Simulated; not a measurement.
**Nudged elastic band run: ClFGaH₃**

Input file:

```yaml
crystal:
  periodic: [false, false, false]
  atoms:
    - { symbol: Ga, position_ang: [0.005132, -0.000252, 0.00539] }
    - { symbol: Cl, position_ang: [0.008557, 0.254827, 2.279373] }
    - { symbol: H, position_ang: [1.438583, 0.162062, -0.609525] }
    - { symbol: H, position_ang: [-1.440628, 0.078042, -0.596989] }
    - { symbol: F, position_ang: [0.070316, -2.108324, 0.72651] }
    - { symbol: H, position_ang: [0.06404, -1.697855, 1.61494] }
basis:
  gaussian: { orbitals: def2-SVP }
hamiltonian:
  xc: blyp
neb:
  order_check: false
  images: 7
  f_tol: 0.05
  max_iterations: 60
  final_atoms:
    - { symbol: Ga, position_ang: [0.01352352, -0.29908732, -0.24556928] }
    - { symbol: Cl, position_ang: [0.01771556, -0.04797569, 2.51825497] }
    - { symbol: H, position_ang: [1.44659178, 0.19684456, -0.64023333] }
    - { symbol: H, position_ang: [-1.45029286, 0.11251914, -0.62408674] }
    - { symbol: F, position_ang: [0.06754625, -2.00310857, 0.48898998] }
    - { symbol: H, position_ang: [0.05091574, -1.27069213, 1.92234339] }
  initial_path:
    images:
      - { positions_ang: [[0.005132, -0.000252, 0.00539], [0.008557, 0.254827, 2.279373], [1.438583, 0.162062, -0.609525], [-1.440628, 0.078042, -0.596989], [0.070316, -2.108324, 0.72651], [0.06404, -1.697855, 1.61494]] }
      - { positions_ang: [[0.00269949, 0.00196475, 0.00621461], [0.00654311, 0.18322377, 2.3591226], [1.41729393, 0.12889745, -0.65183353], [-1.42189951, 0.06158027, -0.64115971], [0.07578321, -2.05536236, 0.69728284], [0.06557977, -1.63180387, 1.65007218]] }
      - { positions_ang: [[0.00026697, 0.0041815, 0.00703922], [0.00452921, 0.11162054, 2.4388722], [1.39600487, 0.09573291, -0.69414205], [-1.40317102, 0.04511854, -0.68533042], [0.08125043, -2.00240073, 0.66805569], [0.06711955, -1.56575275, 1.68520437]] }
      - { positions_ang: [[-0.00216554, 0.00639824, 0.00786383], [0.00251532, 0.0400173, 2.51862181], [1.3747158, 0.06256836, -0.73645058], [-1.38444254, 0.0286568, -0.72950113], [0.08671764, -1.94943909, 0.63882853], [0.06865932, -1.49970162, 1.72033655]] }
      - { positions_ang: [[-0.00459806, 0.00861499, 0.00868844], [0.00050142, -0.03158593, 2.59837141], [1.35342674, 0.02940381, -0.7787591], [-1.36571405, 0.01219507, -0.77367184], [0.09218485, -1.89647746, 0.60960137], [0.07019909, -1.43365049, 1.75546873]] }
      - { positions_ang: [[-6.766e-05, -0.06831059, -0.05487599], [0.00480496, -0.03568337, 2.5783423], [1.376718, 0.071264, -0.74412766], [-1.38685875, 0.03727609, -0.73627557], [0.0860252, -1.92313523, 0.57944852], [0.06537825, -1.3929109, 1.79718739]] }
      - { positions_ang: [[0.00446273, -0.14523616, -0.11844042], [0.00910849, -0.03978081, 2.55831319], [1.40000926, 0.11312419, -0.70949622], [-1.40800345, 0.06235711, -0.69887929], [0.07986555, -1.94979301, 0.54929568], [0.06055742, -1.35217131, 1.83890606]] }
      - { positions_ang: [[0.00899313, -0.22216174, -0.18200485], [0.01341203, -0.04387825, 2.53828408], [1.42330052, 0.15498437, -0.67486477], [-1.42914816, 0.08743812, -0.66148301], [0.0737059, -1.97645079, 0.51914283], [0.05573658, -1.31143172, 1.88062472]] }
      - { positions_ang: [[0.01352352, -0.29908732, -0.24556928], [0.01771556, -0.04797569, 2.51825497], [1.44659178, 0.19684456, -0.64023333], [-1.45029286, 0.11251914, -0.62408674], [0.06754625, -2.00310857, 0.48898998], [0.05091574, -1.27069213, 1.92234339]] }
```

Launched with:

```bash
$ dft run input.yaml --threads 1 --pin off --max-ram 2048MiB --backend cpu --events-out ev --progress --plain --runs-dir out
```

Output, in part (warnings, iteration lines, the closing report on the highest movable image, with atoms numbered from 0):

```
NEB end point (image 0): max|allowed force component| = 2.240e-2 eV/Å (the criterion of neb.relax_end_points is 1.000e-2)
NEB end point (image 8): max|allowed force component| = 2.383e-2 eV/Å (the criterion of neb.relax_end_points is 1.000e-2)
NEB iter   1: max|band force component| = 1.459e0 eV/Å  barrier→ = 0.6460 eV  barrier← = 0.3740 eV  Δτ_max = 0.1624 Å  (220 SCF iters)
NEB iter   2: max|band force component| = 6.147e-1 eV/Å  barrier→ = 0.2784 eV  barrier← = 0.0064 eV  Δτ_max = 0.1113 Å  (188 SCF iters)
NEB iter   3: max|band force component| = 4.202e-1 eV/Å  barrier→ = 0.2727 eV  barrier← = 0.0007 eV  CI = image 7  Δτ_max = 0.0519 Å  (180 SCF iters)
NEB iter   4: max|band force component| = 2.561e-1 eV/Å  barrier→ = 0.2724 eV  barrier← = 0.0004 eV  CI = image 7  Δτ_max = 0.0382 Å  (185 SCF iters)
NEB iter   5: max|band force component| = 4.717e-2 eV/Å  barrier→ = 0.2725 eV  barrier← = 0.0005 eV  CI = image 7  Δτ_max = 0.0000 Å  (357 SCF iters)
Total energy: -67655.97279903 eV, -2486.3111414990 hartree
Atom 0 at     0.012281    -0.266333    -0.199440 Å, force     0.000439    -0.012850     0.001865 eV/Å
Atom 1 at     0.018975    -0.039592     2.463137 Å, force    -0.000045    -0.005858    -0.001922 eV/Å
Atom 2 at     1.451472     0.185080    -0.622674 Å, force     0.000705     0.001676    -0.000871 eV/Å
Atom 3 at    -1.454250     0.101079    -0.609960 Å, force    -0.000678     0.001837    -0.000099 eV/Å
Atom 4 at     0.065511    -1.998565     0.548128 Å, force     0.000161     0.007058    -0.009549 eV/Å
Atom 5 at     0.052012    -1.293168     1.840509 Å, force    -0.000583     0.008137     0.010576 eV/Å
Dipole moment:    -0.005594     0.172263    -0.138488 e Å
```

It converged. The top lies less than 8 meV above the higher end, about what the thresholds resolve: that end is a shoulder or a very shallow well. A vibrational analysis at the climbing image gives one clearly imaginary mode, 64i cm⁻¹: a first-order saddle point. The orbitals stay closed-shell, which can raise the energy where a bond breaks towards radicals; this wasn't checked here.

Final band (atoms are numbered from 1 in the order of the input):

```
image  path coordinate (Å)  energy (kJ/mol)  F5–H6 (Å)  Cl2–H6 (Å)
    0                 0.00              0.0       0.98        2.06
    1                 0.11              1.0       1.00        1.94
    2                 0.22              4.5       1.02        1.83
    3                 0.33             10.4       1.06        1.72
    4                 0.43             17.7       1.14        1.62
    5                 0.54             23.5       1.24        1.53
    6                 0.65             26.0       1.36        1.45
    7                 0.76             26.3       1.47        1.40
    8                 0.90             26.2       1.61        1.36
```

Run time: 90 s on 1 thread of Arm Neoverse V1, on a shared host, peak memory 0.14 GiB.
